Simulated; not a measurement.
Breaking the Br1–Br2 bond in Br2 (multiplicity 1 held). Energies count from the point at 2.316 Å.


Restricted levels (R-, RO-) in cc, def2 and unpolarised 6-31G sets keep to the state of the molecule at rest. U- levels take the lowest unrestricted solution at each point, which mixes spins at long bonds. Active spaces are followed from rest. Levels need not reach the same state.

Cores are frozen in the correlated methods. Filled d and f shells under p-block atoms count as core.

The values were computed with Gaussian orbitals.

| level | energy at R = 9.263 Å (kJ/mol) |
|---|---|
| R-HF/cc-pVTZ | 619.3 |
| R-B3LYP/cc-pVTZ | … |
| U-B3LYP/cc-pVTZ | 204.1 |
| U-MP2/cc-pVTZ | 206.0 |
| R-CCSDT(Q)/cc-pVTZ | 189.2 |
| SC-NEVPT2 on CASSCF(14,8)/cc-pVTZ | 205.1 |
| FIC-NEVPT4(SD) on CASSCF(14,8)/cc-pVTZ | 194.0 |
| FIC-MRCISD on CASSCF(14,8)/cc-pVTZ | 185.5 |
| FIC-MRCISD+Q on CASSCF(14,8)/cc-pVTZ | 190.9 |

Q: Complete the blanks.

A: 
- R-B3LYP/cc-pVTZ, energy at R = 9.263 Å (kJ/mol): 371.2

Doubts at one or more of the structures used: a restricted determinant that unrestricted orbitals would lower (R-HF/cc-pVTZ, R-B3LYP/cc-pVTZ, R-CCSDT(Q)/cc-pVTZ); a spin-contaminated determinant (U-B3LYP/cc-pVTZ, U-MP2/cc-pVTZ); other coupled-cluster roots lie near (R-CCSDT(Q)/cc-pVTZ).
